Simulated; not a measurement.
trans-MnF2(en)2 (C4H16F2MnN4). The state is a sextet with charge 0. Geometry r2SCAN-D4/def2-SVP.

Cartesian coordinates in Å:
```
Mn 0.203 -0.056 0.116
F -0.556 -1.789 0.717
F 1.162 1.615 -0.359
N 0.335 0.490 2.348
C -0.018 1.908 2.439
C -1.368 2.167 1.781
N -1.349 1.724 0.392
H -0.360 -0.123 2.782
H 1.229 0.302 2.799
H -0.049 2.291 3.479
H 0.757 2.456 1.877
H -2.156 1.610 2.324
H -1.603 3.246 1.902
H -0.565 2.176 -0.114
H -2.233 1.911 -0.077
N -0.921 -1.005 -1.753
C 0.018 -1.744 -2.589
C 1.172 -2.276 -1.746
N 1.842 -1.180 -1.043
H -1.243 -1.601 -0.969
H -1.715 -0.661 -2.290
H -0.438 -2.604 -3.121
H 0.414 -1.064 -3.368
H 0.759 -2.937 -0.966
H 1.848 -2.865 -2.398
H 2.210 -0.466 -1.676
H 2.625 -1.523 -0.487
```

The 6-31G sets use Cartesian d functions. B3LYP takes the VWN-RPA correlation. Single mean-field runs in def2-TZVP are fitted with def2-universal-jkfit.

(1) Estimate the α-spin orbital energies around the gap (eV) with HF/STO-3G, PBE-D4/def2-TZVP, revPBE-D4/def2-TZVP, B3LYP-D4/6-31G, PBE0-D4/def2-SVP.

## Answers

(1) 
```tsv
orbital	HF/STO-3G	PBE-D4/def2-TZVP	revPBE-D4/def2-TZVP	B3LYP-D4/6-31G	PBE0-D4/def2-SVP
HOMO−13	-10.14	-7.27	-7.22	-8.25	-8.83
HOMO−12	-9.55	-6.96	-6.90	-7.94	-8.63
HOMO−11	-9.17	-6.79	-6.68	-7.44	-8.18
HOMO−10	-6.05	-6.60	-6.49	-7.30	-8.08
HOMO−9	-5.58	-6.54	-6.43	-7.23	-7.83
HOMO−8	-5.54	-6.40	-6.33	-7.19	-7.75
HOMO−7	-5.33	-6.35	-6.29	-7.14	-7.74
HOMO−6	-5.29	-6.07	-5.98	-6.79	-7.43
HOMO−5	-5.14	-6.01	-5.90	-6.69	-7.22
HOMO−4	-3.33	-4.63	-4.59	-5.46	-6.59
HOMO−3	-3.10	-4.04	-3.99	-4.93	-5.98
HOMO−2	-3.01	-3.96	-3.91	-4.84	-5.88
HOMO−1	-2.85	-3.34	-3.30	-4.17	-5.17
HOMO	-1.10	-2.36	-2.31	-3.18	-4.17
LUMO	13.76	-0.25	-0.18	0.97	0.88
LUMO+1	14.04	0.32	0.39	1.32	1.80
LUMO+2	15.02	0.49	0.55	1.49	2.15
LUMO+3	16.04	1.07	1.14	2.23	2.60
LUMO+4	16.17	1.10	1.17	3.10	2.74
LUMO+5	16.26	1.43	1.51	3.15	3.03
β HOMO	-5.22	-5.88	-5.79	-6.55	-7.07
β LUMO	13.64	-0.67	-0.48	0.95	0.89
```

Timing: 5 timed runs behind this (inputs of 27 atoms) needed 16 to 36 s of wall time each (median 20 s), on one NVIDIA H100 GPU, with 2 threads of AMD EPYC 7R13. Of these: PBE-D4/def2-TZVP single point, 16 s; revPBE-D4/def2-TZVP single point, 17 s; B3LYP-D4/6-31G single point, 20 s; PBE0-D4/def2-SVP single point, 36 s. Launch command: `dft run in.yaml --threads 2 --pin off --events-out ev --progress --plain --max-ram 32768MiB --backend cuda --devices 0, --max-vram 18GiB`. This isn't a like-for-like benchmark. The hosts and some GPUs were shared, and the program was a development build.
